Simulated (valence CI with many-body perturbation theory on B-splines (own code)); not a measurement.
The numbers below are computed, except where a source is named.
**From CI to CI+MBPT in U XLII**

Level of theory: relativistic CI+MBPT: five valence electrons over a frozen Dirac-Fock core [Kr] 4d10, radial functions for each j: 7 s, 7 p, 7 d, 7 f, 4 g, 2 h, with the one-electron correlation potential Σ1, the two-electron term Σ2, the three-electron term Σ3, Breit, model QED; selected CI, second order for the rest, scaled by the run's own slope (own B-spline code, finite nucleus).

No measured spectrum was set against this ion. As an estimate, large intervals hold to a few tenths of a per cent, small ones and those within an open d or f shell to about a per cent. Core correlation moves these levels by up to 7600 cm⁻¹, and in measured spectra 5 to 20 % of such shifts remained as error; rates that hang on mixing are uncertain with them. Among the levels kept, up to 560 cm⁻¹ of a level comes from second order outside the variational space, and about a tenth of that is noise between levels of different J, which matters for small intervals. Only levels of the ground parity were solved; by the run's estimate the other parity begins above the list, which can be wrong where configurations are misplaced.

Each rung adds one term. CI alone is the Dirac-Coulomb CI over the frozen core; QED comes last and gives the full result, which names the levels. Energies are above (4f5/2^5) J=5/2 on the same rung, in cm⁻¹.

Levels are named by their leading jj configuration (3d3/2^4 stands for four electrons in 3d with j = 3/2), which in mixed levels can hold well under half, so a name can repeat and another be missing. Letters in brackets count levels of one name in rising energy.

| Level | CI alone | + Σ1 | + Σ2 | + Σ3 | + Breit | Full |
| --- | --- | --- | --- | --- | --- | --- |
| (4f5/2^4 4f7/2) J=7/2 [a] | 79017 | 80056 | 82806 | 83182 | 79149 | 79554 |
| (4f5/2^4 4f7/2) J=5/2 [a] | 91059 | 92080 | 94203 | 94351 | 90893 | 91281 |
| (4f5/2^4 4f7/2) J=3/2 [a] | 96996 | 98036 | 100253 | 100494 | 97117 | 97509 |
| (4f5/2^4 4f7/2) J=1/2 | 109025 | 110160 | 112285 | 112232 | 108286 | 108710 |
| (4f5/2^4 4f7/2) J=9/2 [a] | 119051 | 120327 | 122933 | 123252 | 116936 | 117415 |
| (4f5/2^4 4f7/2) J=15/2 | 126687 | 127749 | 130337 | 129920 | 120778 | 121163 |
| (4f5/2^4 4f7/2) J=11/2 [a] | 134547 | 135779 | 137677 | 137920 | 130826 | 131278 |
| (4f5/2^4 4f7/2) J=13/2 | 142003 | 143220 | 144882 | 144776 | 136438 | 136877 |
| (4f5/2^4 4f7/2) J=7/2 [b] | 140226 | 141629 | 143638 | 143975 | 138214 | 138731 |
| (4f5/2^4 4f7/2) J=9/2 [b] | 162612 | 164043 | 165015 | 165364 | 158753 | 159267 |
| (4f5/2^4 4f7/2) J=5/2 [b] | 177587 | 179070 | 178839 | 179994 | 175208 | 175732 |
| (4f5/2^4 4f7/2) J=11/2 [b] | 186022 | 187570 | 187978 | 188889 | 181132 | 181681 |
| (4f5/2^3 4f7/2^2) J=9/2 [a] | 195662 | 197599 | 201672 | 201973 | 194400 | 195124 |
| (4f5/2^3 4f7/2^2) J=5/2 [a] | 196536 | 198550 | 202661 | 202824 | 196128 | 196887 |
| (4f5/2^4 4f7/2) J=3/2 [b] | 201292 | 202842 | 200112 | 202134 | 197649 | 198132 |
| (4f5/2^3 4f7/2^2) J=15/2 [a] | 207403 | 209544 | 214929 | 215023 | 202533 | 203337 |
| (4f5/2^3 4f7/2^2) J=3/2 [a] | 204925 | 206852 | 211305 | 211701 | 204811 | 205579 |
| (4f5/2^3 4f7/2^2) J=11/2 [a] | 208090 | 210181 | 214375 | 214740 | 205190 | 205977 |
| (4f5/2^3 4f7/2^2) J=13/2 [a] | 213557 | 215742 | 220109 | 220376 | 209162 | 209981 |

(1) How does the ionisation energy move along the ladder, and which term matters most?

## Answers

(1) CI alone 1898.0, + Σ1 1901.7, + Σ2 1915.5, + Σ3 1915.6, + Breit 1914.7, + QED 1914.9 eV. The largest step is Σ2, 13.8 eV. NIST lists 1910 ± 100 eV (theoretical).

Time and hardware: the calculation behind this took 9.8 min of wall time on one thread of Intel Xeon at 2.3 GHz. The host was shared with other jobs, which can slow a run.
